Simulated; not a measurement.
The aim was a calculation of hydrogen sulfide (H2S), singlet, at a GFN2-xTB geometry with CCSD/6-31G*.

Input for the program:
Input:
```yaml
crystal:
  periodic: [false, false, false]
  atoms:
    - {symbol: S, position_ang: [-0.00035523, -0.00209154, 0.10204772]}
    - {symbol: H, position_ang: [-0.03705710, 0.97315096, -0.79691824]}
    - {symbol: H, position_ang: [0.04274080, -0.93968637, -0.83584535]}
basis:
  gaussian:
    orbitals: 6-31G*
magnetization: {spin_polarized: false}
correlation: {method: ccsd}
total_charge: 0.5
```

It wrote (shortened):

```
Error: invalid value for `total_charge`: a molecule in open space takes a whole number
```

### Question
What went wrong, and how is it mended?

### Answer
The charge isn't a whole number. The program stops before any SCF cycle: `Error: invalid value for 'total_charge': a molecule in open space takes a whole number`. Mend: a whole number.
```diff
 correlation: {method: ccsd}
-total_charge: 0.5
```
The mended run converges to -398.81019 Eh.
